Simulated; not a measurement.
Reactions of `[F][AlH][NH]C[SiH3]`.

Calculated with an electronic-structure code (gas phase, PBE0-D4/def2-TZVP geometries, no zero-point term in ΔE). CBS: MP2 limit from def2 TZ/QZ plus the TZ coupled-cluster correction, frozen cores. This one scheme is used for every species, atoms too. For atomizations the MP2-based limit and the directly extrapolated one differ by several kJ/mol either way, and by 10 to 25 for some Ge, Se and Sn compounds, so smaller differences from it don't rank the levels. DFT in def2-TZVPP. B3LYP here is the variant with VWN-RPA as its local correlation; programs differ in this. No spin–orbit coupling; open shells (•) take unrestricted orbitals. Spin–orbit coupling would lower the free atoms: a little for Al, C, F, Si. def2 core potentials past Kr. For Br, Te outer-core shells are correlated without core-valence functions, so the limit isn't a true one: a few kJ/mol of doubt a bond, and 10 to 20 or more in all where bonds break to atoms. Scalar relativity is left out up to krypton. One conformer a species, not always the lowest. Close contacts that the SMILES don't draw, and that count in the energies: Al···F 2.01 Å in `FC[SiH2][NH][AlH2]`.

```tsv
reaction	B3LYP-D4 (eV)	ωB97M-V (eV)	PBE0-D4 (eV)	CCSD(T)/CBS(def2) (eV)
`[F][AlH][NH]C[SiH3]` + H₂ → `C[NH][AlH][F]` + SiH₄	-0.36	-0.35	-0.35	-0.35
`[F][AlH][NH]C[SiH3]` → `[CH2]` (triplet) + `[F][AlH][NH][SiH3]`	3.35	3.41	3.42	3.36
`[F][AlH][NH]C[SiH3]` → Al• + C• + F• + 7 H• + N• + Si•	42.72	42.82	42.31	42.82
`[F][AlH][NH]C[SiH3]` + `N[CH2][ZnH]` → `N[CH]([SiH3])[ZnH]` + `C[NH][AlH][F]`	-0.08	-0.06	-0.09	-0.08
`[F][AlH][NH]C[SiH3]` → `FC[SiH2][NH][AlH2]`	1.33	1.24	1.31	1.33
`[F][AlH][NH]C[SiH3]` + `CO[SiH](O)Br` → `CO[SiH](Br)O[SiH3]` + `C[NH][AlH][F]`	-1.23	-1.18	-1.11	-1.22
`[F][AlH][NH]C[SiH3]` + `NC(N)S` → `NC(S)N[SiH3]` + `C[NH][AlH][F]`	-0.65	-0.63	-0.60	-0.65
`[F][AlH][NH]C[SiH3]` + `CC[TeH]` → `CC[Te][SiH3]` + `C[NH][AlH][F]`	-0.72	-0.70	-0.78	-0.77
`[F][AlH][NH]C[SiH3]` + `C#CO` → `C#CO[SiH3]` + `C[NH][AlH][F]`	-1.07	-1.04	-0.96	-1.07
`[F][AlH][NH]C[SiH3]` + CH₃SH → `C[S][AlH][F]` + `NC[SiH3]`	-0.08	-0.12	-0.18	-0.13
```

Largest T1 diagnostic: 0.018, for Al•.

Wall times of runs on species here (2 to 13 atoms): PBE0-D4/def2-TZVPP single point (20 runs), 0.05 to 7 s each on 2 to 4 threads, plus one NVIDIA H100 GPU for one of the runs; B97M-V/def2-TZVPP single point (16 runs), 0.15 to 18 s each on 2 to 4 threads; PBE0-D4/def2-TZVP relaxation (20 runs), 0.15 to 77 s each on 2 to 4 threads, plus one NVIDIA H100 GPU for 2 of the runs; PBE0-D4/def2-TZVP vibrational analysis (16 runs), 0.15 s to 5.2 min each on 2 to 4 threads. They ran on various AMD EPYC, Arm Neoverse and Intel Xeon processors (where recorded). Some hosts and some GPUs were shared, and the program was a development build.
